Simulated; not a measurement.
Reactions of `F[C](F)(F)[SnH3]`.

Computed with an electronic-structure code on PBE0-D4/def2-TZVP structures; ΔE is electronic, products minus reactants. CBS: MP2 limit from def2 TZ/QZ plus the TZ coupled-cluster correction, frozen cores. This one scheme is used for every species. Functionals use def2-TZVPP. B3LYP here is the variant with VWN-RPA as its local correlation; programs differ in this. Elements past krypton have def2 core potentials. For Se, Sn outer-core shells are correlated without core-valence functions, which leaves a few kJ/mol of doubt a bond. Scalar relativity is left out up to krypton. One conformer a species, not always the lowest.

| reaction | B3LYP-D4 (kJ/mol) | CCSD(T)/CBS(def2) (kJ/mol) |
| --- | --- | --- |
| `F[C](F)(F)[SnH3]` + `CC1=NC1` → `CC1=N[CH]1[SnH3]` + trifluoromethane | -15 | -23 |
| `F[C](F)(F)[SnH3]` + `O=CO` → `O=C[O][SnH3]` + trifluoromethane | -87 | -95 |
| `F[C](F)(F)[SnH3]` + `C[SeH]` → `C[Se][SnH3]` + trifluoromethane | -117 | -124 |
| `F[C](F)(F)[SnH3]` + dimethylamine → `CN[CH2][SnH3]` + trifluoromethane | -12 | -21 |
| `F[C](F)(F)[SnH3]` + `O=CF` → `O=C(F)C(F)(F)F` + `[SnH4]` | 18 | 18 |
| `F[C](F)(F)[SnH3]` + H₂Se → `[SeH][SnH3]` + trifluoromethane | -119 | -126 |
| `F[C](F)(F)[SnH3]` + `C[SiH3]` → `C[SiH2]C(F)(F)F` + `[SnH4]` | -19 | -17 |
| `F[C](F)(F)[SnH3]` + `N[SiH](O)F` → `N[SiH](F)[O][SnH3]` + trifluoromethane | -82 | -88 |

Largest T1 diagnostic: 0.017, for `O=C[O][SnH3]`.

Wall times of runs on species here (3 to 13 atoms): PBE0-D4/def2-TZVPP single point (19 runs), 0.4 to 6 s each; PBE0-D4/def2-TZVP vibrational analysis (17 runs), 4.5 s to 3.1 min each. They ran on 2 to 4 threads of various AMD EPYC, Arm Neoverse and Intel Xeon processors (where recorded). Some hosts were shared, and the program was a development build.
